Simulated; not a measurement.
Trial structure: [WH5]+, start shape: trigonal bipyramidal.

```xyz
6

W      0.0000     0.0000     0.0000
H      0.0000     0.0000     2.0068
H      0.0000     0.0000    -2.0068
H      2.0068     0.0000     0.0000
H     -1.0034     1.7379     0.0000
H     -1.0034    -1.7379     0.0000
```
Charge +1, spin multiplicity 1.

Problem. Describe the outcome of relaxing it with PBE-D3(BJ)/def2-TZVP with def2 ECPs, restricted.

Solution. After 8 energy evaluations the energy has fallen by 108.2 kcal/mol and the intended bonds are there, in a shape that is five-coordinate with largest angles of 121° and 121°. The end point (C4v): saddle of order 2, 258i, 258i cm⁻¹. The lowest imaginary mode moves mainly H2, H3.
Followed downhill from there, the structure relaxes by a further 2.00 kcal/mol and now the bonds are those of the previous point, in a shape that is five-coordinate with largest angles of 120° and 120° (now against before: sorted bond angles differing by up to 31°). The end point (C2v): minimum.

Final geometry:
```xyz
6

W      0.1773     0.1702     0.0000
H     -0.3723    -0.5478     1.4142
H     -0.3723    -0.5478    -1.4142
H      1.8659    -0.0410     0.0000
H     -0.4693     1.7444     0.0000
H     -0.8293    -1.1465     0.0000
```

Spin–orbit coupling is left out, which matters for heavy atoms. Bonds are judged by distance (1.2 times the sum of covalent radii, 1.32 for bridging hydrogen, 1.5 where pieces are held stiffly; atoms across a flat four-ring of two O, N, S or halogen bridges, and doubly bridged s-block atoms, are not joined).
